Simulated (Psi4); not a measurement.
Extrapolating along a basis family

System: CN, charge +1, singlet, geometry from GFN2-xTB (a state made from the parent by changing its charge). Level: Psi4 with PBE/cc-pVDZ. Sums are taken with unrounded values, so a last digit can differ.

Input for Psi4:
```
memory 2 GB

molecule mol {
1 1
C    -0.000000   -0.000000   -0.593373
N     0.000000    0.000000    0.508605
}

set {
  basis cc-pvdz
  reference rks
}

energy('pbe')
print_variables()
```

The same job in three bases:

```csv
basis,X,SCF energy (Eh)
cc-pVDZ,2,-92.059393
cc-pVTZ,3,-92.085238
cc-pVQZ,4,-92.092157
```

### Question
Estimate the basis-set limit.

### Answer
For E(X) = E∞ + A exp(-bX) three points give E∞ = E3 - (E3 - E2)²/(E1 + E3 - 2 E2) = -92.092157 - (-0.006919)²/(0.018926) = -92.09469 Eh, so the largest basis still lies 2.5 mEh above this estimate. The second step gains 0.27 of the first. The exponential form is used since the steps shrink steadily here. These limits are estimates from the fitted forms, not computed values.
